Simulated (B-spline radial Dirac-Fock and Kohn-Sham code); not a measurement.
**Ionisation of each subshell: At⁺**

System: At⁺, configuration [Xe] 4f14 5d10 6s2 6p4; nuclear rms radius 5.5391 fm (A = 210).

The computed values come from an atomic code on a B-spline grid: multi-electron Dirac-Fock with separately optimised hole states, Breit and Lamb-shift corrections added in first order. The model has no electron correlation. Energies are counted from the vacuum level. Subshells whose hole state is unreliable or did not converge are left out.

All terms are in eV, carry their sign (relaxation lowers the binding energy) and add up to the binding energy; ⟨r⟩ is the mean radius of the orbital in the initial state.

```csv
subshell,−ε (Koopmans),relaxation,Breit,self-energy,vacuum polarisation,binding energy,⟨r⟩ (bohr)
K,96393.5,-98.24,-365.05,-249.51,55.87,95736.5,0.015
L1,17637.9,-58.98,-43.38,-38.73,8.25,17505.1,0.064
L2,16931.7,-64.27,-71.81,-2.01,0.69,16794.3,0.052
L3,14328.0,-59.54,-40.54,-3.34,-0.27,14224.3,0.061
M1,4385.5,-33.18,-8.20,-9.04,1.90,4337.0,0.165
M2,4067.5,-34.57,-14.01,-0.67,0.17,4018.4,0.156
M3,3473.5,-31.97,-7.29,-0.85,-0.08,3433.3,0.173
M4,2961.5,-35.36,-6.10,0.63,-0.09,2920.6,0.150
M5,2837.7,-34.47,-3.93,0.30,-0.08,2799.5,0.155
N1,1081.1,-14.69,-1.71,-2.31,0.49,1062.9,0.363
N2,940.7,-14.73,-3.05,-0.12,0.04,922.8,0.363
N3,790.4,-13.31,-1.32,-0.16,-0.03,775.6,0.397
N4,562.6,-13.36,-0.85,0.19,-0.03,548.6,0.399
N5,534.3,-12.91,-0.36,0.11,-0.03,521.1,0.410
N6,235.9,-13.20,0.17,0.15,-0.02,223.0,0.414
N7,229.2,-12.97,0.38,0.13,-0.02,216.7,0.419
O1,221.8,-4.98,-0.28,-0.48,0.10,216.2,0.796
O2,169.4,-4.66,-0.50,0.00,0.00,164.2,0.843
O4,61.11,-3.30,-0.02,0.05,-0.01,57.83,1.096
O5,56.94,-3.12,0.05,0.04,-0.01,53.90,1.132
P1,33.61,-0.76,-0.03,-0.07,0.02,32.77,1.969
"P2,3",18.59,-0.48,-0.02,0.01,0.00,18.10,2.568
```

For the deepest level, K (1s), the Breit terms make up -0.381 % of the binding energy, QED -0.202 % and orbital relaxation -0.103 %.

Going to the tabulated ground configuration of the next ion removes an electron from P2,3 (6p), computed at 18.10 eV. NIST lists 17.88 ± 0.02 eV as the ionisation energy of this species (semi-empirical), -0.22 eV from the computed value. Where a p, d or f shell is open in either ion the computed value averages over both j values and all terms, while the table refers to the lowest levels; that difference holds spin-orbit splitting (largest in heavy or highly charged ions), term energies where several electrons share open shells, and correlation, and it can reach 10 % or more.
